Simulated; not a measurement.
Coupled-cluster diagnostics for Ti(NMeEt)Cl3 (C3H8Cl3NTi).

Geometry of the singlet (PBE0-D4/def2-SVP):

Cartesian coordinates in Å:
```
Ti -1.0439 -0.8402 -1.5492
N -0.3927 0.1631 -0.1848
C -0.0378 1.5050 -0.5894
C -0.1326 -0.2028 1.1960
C 1.3350 -0.4943 1.4727
H -0.5973 2.2507 0.0035
H 1.0446 1.6909 -0.4775
H -0.2896 1.6718 -1.6495
H -0.4939 0.6175 1.8444
H -0.7392 -1.0880 1.4366
H 1.4751 -0.7568 2.5319
H 1.6817 -1.3395 0.8597
H 1.9766 0.3728 1.2566
Cl 0.5189 -0.8982 -3.0941
Cl -2.8385 0.1738 -2.3165
Cl -1.4664 -2.8257 -0.7405
```

Correlated methods freeze 24 core orbitals; core or outer-core shells of Ti are correlated, in sets that lack core-valence functions.

Estimate the CCSD(T) correlation energy, the shares of MP2 and (T), T1 and the reference's ⟨S²⟩ for: charge 0, singlet, own geometry in def2-SVP; and the rough time on 4 threads of Arm Neoverse V2 on a shared host.


```tsv
state	basis	correlation (eV)	MP2 share (%)	(T) share (%)	T1	⟨S²⟩ (pure)	wall time
charge 0, singlet, own geometry	def2-SVP	-39.555	91.8	4.3	0.019	0.00 (0.00)	2.6 min
```
Customary marks for T1 are 0.02 (closed shells), 0.045 (open shells) and about 0.05 (3d metals). T1 stays under 0.02 throughout.
